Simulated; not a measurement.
`C[Se][BH][GeH3]` + `O[SiH2][SiH3]` → `[SiH3][SiH2][O][GeH3]` + `B[Se]C` at 600 K and 1 bar (cleavage of the Ge–B bond).

Computed with an electronic-structure code on PBE0-D4/def2-TZVP structures; ΔE is electronic, products minus reactants. CBS: MP2 limit from def2 TZ/QZ plus the TZ coupled-cluster correction, frozen cores. For Ge, Se outer-core shells are correlated without core-valence functions, which leaves a few kJ/mol of doubt a bond. Scalar relativity is left out up to krypton. Each species was taken in one conformer, which may not be the lowest.

```json
{"species": "`C[Se][BH][GeH3]`", "CCSD(T)/CBS energy (Eh)": "-4543.88078", "H − E (kJ/mol)": "259.3", "S (J/(mol·K))": "472.7"}
{"species": "`O[SiH2][SiH3]`", "CCSD(T)/CBS energy (Eh)": "-656.96789", "H − E (kJ/mol)": "201.2", "S (J/(mol·K))": "404.4"}
{"species": "`[SiH3][SiH2][O][GeH3]`", "CCSD(T)/CBS energy (Eh)": "-2734.29409", "H − E (kJ/mol)": "258.3", "S (J/(mol·K))": "520.8"}
{"species": "`B[Se]C`", "CCSD(T)/CBS energy (Eh)": "-2466.56684", "H − E (kJ/mol)": "197.8", "S (J/(mol·K))": "365.8"}
```

H − E and S are ideal-gas, rigid-rotor, harmonic terms from PBE0-D4/def2-TZVP, for one conformer and one mirror image of each species. 1 Eh = 2625.50 kJ/mol, R = 8.31446 J/(mol·K).

Problem. By hand: ΔE, ΔH, ΔS and ΔG.

Solution. ΔE = (-2734.29409) + (-2466.56684) − (-4543.88078) − (-656.96789) = -0.01226 Eh = -32.2 kJ/mol. Δ(H − E) = 258.3 + 197.8 − 259.3 − 201.2 = -4.4, so ΔH = -36.6 kJ/mol. ΔS = 520.8 + 365.8 − 472.7 − 404.4 = 9.5 J/(mol·K). ΔG = -36.6 − 600 × (9.5)/1000 = -42.3 kJ/mol.

Problem. By hand: the equilibrium constant, and the temperature at which ΔG would vanish if ΔH and ΔS stayed fixed.

Solution. log₁₀ K = −ΔG/(RT ln 10) = 3.7. ΔH and −TΔS have one sign here, so there is no such temperature.

The number of gas molecules stays the same, so ΔS is small and ΔH decides. A doubt of 5 kJ/mol in ΔE shifts log₁₀ K by 0.4 here. Other conformers and mirror images would add mixing entropy, several J/(mol·K) or more a flexible species. Modes under 60 cm⁻¹, often nearly free rotors, make the harmonic entropy too high. These are equilibria of isolated gas molecules and say nothing of rates. Largest T1 diagnostic: 0.013 (customary marks: 0.02 for closed shells, 0.045 for open ones).

ΔS is within the doubt of such terms, so its sign, and with it that verdict, could turn.

Wall-clock times of runs on species here (8 to 12 atoms): PBE0-D4/def2-TZVP relaxation (4 runs), 21 s to 2.5 min each; PBE0-D4/def2-TZVP vibrational analysis (4 runs), 80 s to 3.7 min each. They ran on 2 to 4 threads of various AMD EPYC, Arm Neoverse and Intel Xeon processors (where recorded). Some hosts were shared with other jobs. The program was a development build.
